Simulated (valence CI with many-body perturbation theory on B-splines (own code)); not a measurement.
## Questions on Bh⁷⁶⁺

Computed by valence CI with perturbative core correlation (CI+MBPT): three valence electrons over a frozen Dirac-Fock core [Ar] 3d10, a basis of 11 s, 11 p, 9 d, 7 f, 5 g, 2 h, 1 i functions for each j, with the one-electron correlation potential Σ1 (screened to all orders), the two-electron term Σ2, the three-electron term Σ3, Breit, model QED; selected single and double excitations, second order for the rest (own B-spline code, finite nucleus).

No measured spectrum was set against this ion. As an estimate, large intervals hold to a few tenths of a per cent, small ones and those within an open d or f shell to about a per cent.

Levels are named by their leading jj configuration (3d3/2^4 stands for four electrons in 3d with j = 3/2), which in mixed levels can hold well under half, so a name can repeat and another be missing.

Rates and lifetimes use the calculated energies. Strong lines usually hold to 10 to 20 %, long lifetimes can be off by a factor of two.

Question: What is the ground level?

Answer: (4s^2 4p1/2) J=1/2, composition 100 % 4s²4p ²P°, g = 0.646.

Question: What is the ionisation energy?

Answer: 6759.6 eV; NIST lists 6760 ± 110 eV (theoretical).

Question: How well does LS coupling describe the low levels?

Answer: Among the lowest 20 levels the leading LS term, summed over configurations, holds 64 % on average. For single configurations the figures are 63 % in LS and 98 % in jj coupling. Terms mix most in the J = 3/2 level at 89.85 Ry, where the leading one holds 33 %.

Question: Among levels below 169.51 Ry, which E1 lines absorb most strongly from the ground level?

Answer: to (4s^2 4d3/2) J=3/2 at 1.210 nm, f = 1.20; to (4s 4p1/2 4p3/2) J=3/2 at 1.317 nm, f = 0.623; to (4s 4p1/2 4p3/2) J=1/2 at 1.313 nm, f = 0.541.

Question: Name the longest-lived excited levels whose lifetime is computed, and their main decay.

Answer: (4s 4p3/2 4d5/2) J=9/2 at 150.81 Ry lives 352 ps, mostly by M1 to (4s 4p1/2 4d5/2) J=7/2.

The run behind this took 97 s (wall time) on one thread of Arm Neoverse V2. The host was shared with other jobs.
